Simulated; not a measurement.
Program: an electronic-structure code. Geometries: PBE0-D4/def2-TZVP. ΔE: electronic, gas phase. CCSD(T)/CBS adds triple-zeta CCSD(T) − MP2 to the extrapolated MP2 energy (def2 sets, frozen cores). This one scheme is used for every species. DFT in def2-TZVPP. B3LYP here is the variant with VWN-RPA as its local correlation; programs differ in this. Each species was taken in one conformer, which may not be the lowest.

Reaction (formal exchange of groups at a B–O bond): `COB([SiH3])Cl` + `OCF` → `OC(F)B([SiH3])Cl` + CH₃OH

`COB([SiH3])Cl`:

```xyz
11

C     0.184   -2.109    0.380
O    -0.052   -0.862   -0.254
B     0.079    0.350    0.289
Si   -0.310    2.012   -0.798
Cl    0.597    0.559    1.981
H    -0.752   -2.669    0.389
H     0.546   -1.980    1.400
H     0.921   -2.654   -0.210
H    -1.383    2.802   -0.134
H     0.910    2.863   -0.860
H    -0.739    1.687   -2.184
```

`OCF`:

```xyz
6

O    -0.966    0.267    0.408
C     0.285   -0.180    0.075
F     1.107    0.868   -0.289
H    -1.418    0.564   -0.387
H     0.279   -0.875   -0.773
H     0.712   -0.645    0.965
```

`OC(F)B([SiH3])Cl`:

Z-matrix (Å, degrees):
```
C
F 1 1.404
B 1 1.594 2 104.7
O 1 1.375 2 110.3 3 116.9
H 1 1.097 2 105.1 3 -121.9
Si 3 2.020 1 121.8 2 75.5
Cl 3 1.740 1 117.5 2 -104.6
H 4 0.963 1 110.0 2 75.8
H 6 1.484 3 112.3 1 -23.6
H 6 1.487 3 110.3 1 -146.3
H 6 1.490 3 107.3 1 96.1
```

CH₃OH:

Cartesian coordinates in Å:
```
C 0.088 0.176 -0.297
O 0.215 -0.267 1.035
H 0.941 0.824 -0.500
H -0.828 0.758 -0.458
H 0.110 -0.651 -1.017
H -0.527 -0.840 1.238
```

```json
{"level": "ωB97X-V", "ΔE (kcal/mol)": "38.2"}
{"level": "ωB97M-V", "ΔE (kcal/mol)": "38.5"}
{"level": "PBE", "ΔE (kcal/mol)": "37.9"}
{"level": "B3LYP", "ΔE (kcal/mol)": "39.7"}
{"level": "HF/def2-QZVPP", "ΔE (kcal/mol)": "41.0"}
{"level": "MP2/def2-QZVPP", "ΔE (kcal/mol)": "39.8"}
{"level": "SCS-MP2/def2-QZVPP", "ΔE (kcal/mol)": "39.7"}
{"level": "MP2/CBS(def2)", "ΔE (kcal/mol)": "39.6"}
```

Q: What does CCSD(T)/CBS give? (Estimate.)

A: Computed: +38.5 kcal/mol. The listed levels differ from it by -0.3, 0.0, -0.6, 1.2, 2.5, 1.3, 1.2, 1.1 kcal/mol.

Largest T1 diagnostic among the species: 0.014.

In def2-TZVPP, CCSD(T) changes the Hartree–Fock value by −1.8 kcal/mol (the triples alone add +0.0 kcal/mol) and MP2 changes it by −0.8 kcal/mol.

CCSD(T)/CBS has its own doubt, a few kJ/mol and more with outer-core shells, so smaller differences from it don't rank the levels.

Wall-clock times of runs on species here (6 to 11 atoms): PBE0-D4/def2-TZVPP single point (4 runs), 0.9 to 4.9 s each on 2 to 4 threads; wB97X-V/def2-TZVPP single point (4 runs), 2.6 to 12 s each on 2 to 4 threads; wB97M-V/def2-TZVPP single point (4 runs), 3.1 to 17 s each on 2 to 4 threads; MP2/def2-QZVPP single point (3 runs), 4.3 to 36 s each on 2 to 4 threads; PBE0-D4/def2-TZVP vibrational analysis (2 runs), 24 to 29 s each on 2 threads; CCSD(T)/def2-TZVPP single point (4 runs), 6.5 s to 6.3 min each on 2 to 4 threads. They ran on Arm Neoverse V1 or Arm Neoverse V2 (where recorded). Some hosts were shared with other jobs. The program was a development build.
